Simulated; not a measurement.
# Worked example: C4H6F2 + C2H3FSn → C3H3F3 + C3H6Sn

Species: C4H6F2 `C/C=C(\F)CF`, singlet; C2H3FSn `C#[C][SnH2][F]`, singlet; C3H3F3 `F/C=C(/F)CF`, singlet; C3H6Sn `C#[C][SnH2][CH3]`, singlet. The partners trade CH3 for F: C–CH3 and Sn–F bonds give way to C–F and Sn–CH3.

Shapes, held fixed at every level: PBE0-D4/def2-TZVP. Flexible molecules stand in one conformer, not always the lowest. Programs: an electronic-structure code. Electronic energies: no zero-point or thermal term.

At CCSD(T)/def2-TZVPP; 1 Eh = 2625.50 kJ/mol:

| species | energy (Eh) |
| --- | --- |
| C4H6F2 | -355.197171 |
| C2H3FSn | -391.220129 |
| C3H3F3 | -415.078895 |
| C3H6Sn | -331.289210 |

Problem. Work out ΔE of the reaction at this level.

Solution. 
1. Products less reactants: (-415.078895) + (-331.289210) − [(-355.197171) + (-391.220129)] = 0.049195 Eh = +129.2 kJ/mol.

Other levels give +129.0 (PBE0-D4/def2-TZVPP) to +136.5 kJ/mol (B2PLYP/def2-TZVPP). No measured value is set beside it here. For atoms past krypton def2 sets carry core potentials with scalar relativity. Correlated rows may include outer-core shells of Sn, which these sets cover unevenly.

Run times: 28 timed runs behind this (inputs of 7 to 12 atoms) took 0.85 s to 8.4 min of wall time each (median 9.5 s), on 1 to 4 threads of various AMD EPYC and Intel Xeon processors (where recorded). Some hosts were shared, and the program was a development build.
